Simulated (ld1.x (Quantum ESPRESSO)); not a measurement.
# Transferability test, RRKJ potential for Ar (Z = 18)

argon (Ar), norm-conserving RRKJ (Kleinman–Bylander form), made with ld1.x (Quantum ESPRESSO) 7.5 (PBE, scalar-relativistic). Core [He], reference 2s2 2p6 3s2 3p3 (charge +3). Waves: 2p (bound): rc 0.50 bohr; 2s (bound): rc 0.60 bohr. Local part: the s channel. Core correction: Bessel-smoothed model core, default radius (core density twice the valence density).

Occupied shells without a wave of their own: 3p, 3s. They enter only through the test configuration that unscreens the potential, and ld1.x also counts them in the model core charge.

Energies are relative to the spin-unpolarised reference configuration 2s2 2p6 3s2 3p3; without spin polarisation the order of configurations can differ from experiment.

ld1.x takes every shell without a wave as core, so the model core holds the 3p, 3s electrons as well and exchange and correlation see them twice. This cancels in the reference configuration, but the file is broken for other ones, and its errors say nothing about a proper core correction.

```json
{"valence configuration": "2s2 2p6 3s2 3p6", "charge": "0", "ΔE all-electron (eV)": "-87.301", "error AE − PS (meV)": "-423"}
{"valence configuration": "2s2 2p6 3s2 3p5", "charge": "+1", "ΔE all-electron (eV)": "-71.243", "error AE − PS (meV)": "-28"}
{"valence configuration": "2s2 2p6 3s2 3p4", "charge": "+2", "ΔE all-electron (eV)": "-42.584", "error AE − PS (meV)": "+147"}
{"valence configuration": "2s2 2p6 3s2 3p2", "charge": "+4", "ΔE all-electron (eV)": "57.635", "error AE − PS (meV)": "-572"}
{"valence configuration": "2s2 2p6 3s1 3p6", "charge": "+1", "ΔE all-electron (eV)": "-56.627", "error AE − PS (meV)": "-1127"}
{"valence configuration": "2s2 2p6 3s2 3p5.5", "charge": "+0.5", "ΔE all-electron (eV)": "-80.754", "error AE − PS (meV)": "-205"}
{"valence configuration": "2s2 2p5 3s2 3p6", "charge": "+1", "ΔE all-electron (eV)": "162.471", "error AE − PS (meV)": "+212"}
```

A Bessel basis up to 400 Ry misses an occupied level by 0.06 Ry, so cutoffs and ghosts were not judged. The potential misses its own reference levels by up to 1.6 eV, so it is not fit for use.

Timing: the run behind this took 1.1 s on one thread (processor not recorded).
